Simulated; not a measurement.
Basis sets compared for AlCl2Me (CH3AlCl2). Charge 0, multiplicity 1. Geometry PBE0-D4/def2-SVP. The program on 4 threads of Arm Neoverse V2 on a shared host; times are rough, and most runs start from earlier orbitals.

```xyz
7

Al    0.510    0.777    0.218
Cl    2.581    0.681    0.544
Cl   -0.360    2.683    0.356
C    -0.528   -0.795   -0.204
H    -0.479   -0.994   -1.288
H    -1.588   -0.666    0.063
H    -0.135   -1.686    0.310
```

Binding counts from free atoms (Al doublet, Cl doublet, C triplet, H doublet) in the same basis, without a counterpoise term.

| level | functions | energy (Eh) | HOMO (eV) | LUMO (eV) | binding per atom (eV) | wall time |
| --- | --- | --- | --- | --- | --- | --- |
| HF/6-31G | 54 | -1200.5568 | -12.16 | 1.35 | 2.50 | 0.15 s |
| PBE-D4/def2-SVP | 83 | -1201.9271 | -7.42 | -1.54 | 3.67 | 0.45 s |
| PBE0-D4/def2-SVP | 83 | -1202.0401 | -8.81 | -0.80 | 3.64 | 0.65 s |

Problem. Estimate the rows for HF/def2-TZVP, PBE-D4/def2-TZVP, PBE0-D4/def2-TZVP (with forces).

Solution. 
```csv
level,functions,energy (Eh),HOMO (eV),LUMO (eV),binding per atom (eV),wall time
HF/def2-TZVP,160,-1200.7444,-12.00,1.93,2.82,0.65 s
PBE-D4/def2-TZVP,160,-1202.3792,-7.56,-1.69,3.65,0.85 s
PBE0-D4/def2-TZVP (with forces),160,-1202.4855,-8.88,-0.91,3.63,1.7 s
```
